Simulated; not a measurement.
`[CH3][GeH2]/[N]=C\O` → `C[N](C)[Ge][OH]`  (isomerisation)

Gas-phase electronic energies from the program, PBE0-D4/def2-TZVP geometries. CBS: MP2 limit from def2 TZ/QZ plus the TZ coupled-cluster correction, frozen cores. DFT in def2-TZVPP. For Ge outer-core shells are correlated without core-valence functions, which leaves a few kJ/mol of doubt a bond. Scalar relativity is left out up to krypton. One conformer a species, not always the lowest.

```csv
level,ΔE (kJ/mol)
ωB97M-V,-80.8
B2PLYP,-78.1
MP2/def2-TZVPP,-69.5
HF/def2-QZVPP,-55.6
```

(1) What does CCSD(T)/CBS give? (Estimate.)

Largest T1 diagnostic among the species: 0.014.

Answers

(1) The calculation gave: -81.2 kJ/mol. The listed levels differ from it by 0.4, 3.1, 11.7, 25.6 kJ/mol.

The D4 term adds −5.0 kJ/mol with B3LYP and −2.5 kJ/mol with PBE0; it sums over pairs of atoms, weighted by their polarisabilities, and B3LYP, whose exchange is more repulsive, gets the larger term. In def2-TZVPP, CCSD(T) changes the Hartree–Fock value by −12.1 kJ/mol (the triples alone add +0.8 kJ/mol) and MP2 changes it by −15.9 kJ/mol. From PBE to PBE0 (25 % exact exchange), in def2-TZVPP and without D4, ΔE moves by +5.7 kJ/mol.

B3LYP here is the variant with VWN-RPA as its local correlation; programs differ in this.

CCSD(T)/CBS has its own doubt, a few kJ/mol and more with outer-core shells, so smaller differences from it don't rank the levels.

Wall times of runs on species here (12 atoms): PBE0-D4/def2-TZVPP single point (2 runs), 3.2 to 3.9 s each; wB97M-V/def2-TZVPP single point (2 runs), 12 to 15 s each; PBE0-D4/def2-TZVP relaxation (2 runs), 45 to 56 s each; CCSD(T)/def2-TZVPP single point (2 runs), 4.7 to 6.6 min each. They ran on 4 threads of Arm Neoverse V1 or Arm Neoverse V2. The hosts were shared, so the times are rough. The program was a development build.
